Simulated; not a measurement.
The numbers below are computed, except where a source is named.
Pt4+, configuration [Kr] 4d10 4f14 5s1 5p6 5d6 6p1 (not the ground configuration). Level of theory: Dirac Kohn-Sham, XLYP, spin-unpolarised, spherical densities, point nucleus; open shells fill j = l - 1/2 first (a radial shooting solver on a logarithmic mesh with Libxc functionals).

Unscreened Slater integrals over Kohn-Sham orbitals (eV). Large and small components are both included. Empty in this configuration: 6p3/2.

\begin{tabular}{lr}
integral & value \\ \hline
F0(6p1/2,6p1/2) & 10.020 \\
F0(6p1/2,5d5/2) & 11.888 \\
G3(6p1/2,5d5/2) & 1.8336 \\
F0(6p1/2,5d3/2) & 11.944 \\
G1(6p1/2,5d3/2) & 2.0301 \\
F0(6p1/2,5p3/2) & 12.346 \\
G2(6p1/2,5p3/2) & 0.92744 \\
F0(6p1/2,6p3/2) & 9.6589 \\
G2(6p1/2,6p3/2) & 5.2053 \\
F0(5d5/2,5d5/2) & 17.514 \\
F2(5d5/2,5d5/2) & 9.2666 \\
F4(5d5/2,5d5/2) & 6.2143 \\
F0(5d5/2,5d3/2) & 17.738 \\
F2(5d5/2,5d3/2) & 9.3767 \\
G2(5d5/2,5d3/2) & 9.3649 \\
G4(5d5/2,5d3/2) & 6.2814 \\
F0(5d5/2,5p3/2) & 19.431 \\
F2(5d5/2,5p3/2) & 9.9260 \\
G1(5d5/2,5p3/2) & 12.150 \\
G3(5d5/2,5p3/2) & 7.5795 \\
F0(5d5/2,6p3/2) & 11.222 \\
F2(5d5/2,6p3/2) & 4.0243 \\
G1(5d5/2,6p3/2) & 1.5736 \\
G3(5d5/2,6p3/2) & 1.4037 \\
F0(5d3/2,5d3/2) & 17.972 \\
F2(5d3/2,5d3/2) & 9.5044 \\
F0(5d3/2,5p3/2) & 19.757 \\
F2(5d3/2,5p3/2) & 10.195 \\
G1(5d3/2,5p3/2) & 12.646 \\
G3(5d3/2,5p3/2) & 7.8886 \\
F0(5d3/2,6p3/2) & 11.269 \\
F2(5d3/2,6p3/2) & 3.9380 \\
G1(5d3/2,6p3/2) & 1.4430 \\
G3(5d3/2,6p3/2) & 1.3166 \\
F0(5p3/2,5p3/2) & 22.325 \\
F2(5p3/2,5p3/2) & 12.079 \\
F0(5p3/2,6p3/2) & 11.620 \\
F2(5p3/2,6p3/2) & 3.2386 \\
G0(5p3/2,6p3/2) & 0.61432 \\
G2(5p3/2,6p3/2) & 0.84793 \\
F0(6p3/2,6p3/2) & 9.3491 \\
F2(6p3/2,6p3/2) & 5.1555 \\
\end{tabular}

Cost: the run behind this took 0.15 s of wall time on one thread (processor not recorded).
